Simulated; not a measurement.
Reactions of CH7InSSi, SMILES `[CH3][InH][S][SiH3]`.

Computed with an electronic-structure code on PBE0-D4/def2-TZVP structures; ΔE is electronic, products minus reactants. CCSD(T)/CBS adds triple-zeta CCSD(T) − MP2 to the extrapolated MP2 energy (def2 sets, frozen cores). This one scheme is used for every species. def2 core potentials past Kr. For In, Se outer-core shells are correlated without core-valence functions, which leaves a few kJ/mol of doubt a bond. Scalar relativity is left out up to krypton. One conformer a species, not always the lowest.

(1) Order these by ΔE at CCSD(T)/CBS, lowest first. (Estimate.)
A. `[CH3][InH][S][SiH3]` + `O[Si](O)(Cl)Cl` → `O[Si](Cl)(Cl)O[SiH3]` + `[CH3][InH][SH]`
B. `[CH3][InH][S][SiH3]` + `CCO` → `CC[O][InH][CH3]` + `[SiH3]S`
C. `[CH3][InH][S][SiH3]` + `OC(S)S` → `OC(S)S[SiH3]` + `[CH3][InH][SH]`
D. `[CH3][InH][S][SiH3]` + `C[SiH2]C[SiH3]` → `[CH3][InH][CH2][SiH3]` + `C[SiH2]S[SiH3]`
E. `[CH3][InH][S][SiH3]` + H₂Se → `[CH3][InH][SeH]` + `[SiH3]S`
F. `[CH3][InH][S][SiH3]` + CH₃NH₂ → `C[NH][InH][CH3]` + `[SiH3]S`
G. `[CH3][InH][S][SiH3]` + H₂ → `[CH3][InH2]` + `[SiH3]S`
H. `[CH3][InH][S][SiH3]` → `[CH3][InH][SH]` + `[SiH2]`

Largest T1 diagnostic: 0.015, for `CC[O][InH][CH3]`.

Answers

(1) A (-0.43 eV), E (-0.12 eV), C (+0.06 eV), D (+0.60 eV), B (+0.73 eV), F (+0.96 eV), G (+1.07 eV), H (+3.12 eV).

Wall-clock times of runs on species here: PBE0-D4/def2-TZVP vibrational analysis (15 runs), 0.15 s to 4 min each. They ran on 2 to 4 threads of various AMD EPYC, Arm Neoverse and Intel Xeon processors (where recorded), plus one NVIDIA H100 GPU for one of the runs. Some shared hosts and GPUs; development build.
